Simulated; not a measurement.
Ra VI, 83 electrons, occupied as [Hg] 6p3. All-electron calculation, Dirac Kohn-Sham, LDA (Slater exchange, Perdew-Wang correlation), spin-unpolarised, spherical densities, finite nucleus; open shells fill j = l - 1/2 first; Fermi nuclear charge, rms radius 5.7211 fm. Program: a radial shooting solver on a logarithmic mesh with Libxc functionals.

Unscreened Slater integrals over Kohn-Sham orbitals (cm^-1). Large and small components are both included.

| integral | value |
|---|---|
| F0(6p3/2,6p3/2) | 101710 |
| F2(6p3/2,6p3/2) | 56277 |
| F0(6p3/2,6p1/2) | 106190 |
| G2(6p3/2,6p1/2) | 56284 |
| F0(6p3/2,6s1/2) | 110260 |
| G1(6p3/2,6s1/2) | 67579 |
| F0(6p3/2,5d5/2) | 122710 |
| F2(6p3/2,5d5/2) | 42478 |
| G1(6p3/2,5d5/2) | 13349 |
| G3(6p3/2,5d5/2) | 12738 |
| F0(6p1/2,6p1/2) | 111700 |
| F0(6p1/2,6s1/2) | 116810 |
| G1(6p1/2,6s1/2) | 80521 |
| F0(6p1/2,5d5/2) | 132780 |
| G3(6p1/2,5d5/2) | 18286 |
| F0(6s1/2,6s1/2) | 123010 |
| F0(6s1/2,5d5/2) | 143400 |
| G2(6s1/2,5d5/2) | 27985 |
| F0(5d5/2,5d5/2) | 196960 |
| F2(5d5/2,5d5/2) | 104390 |
| F4(5d5/2,5d5/2) | 70804 |

Run time: the run behind this needed 0.19 s of wall time on one thread (processor not recorded).
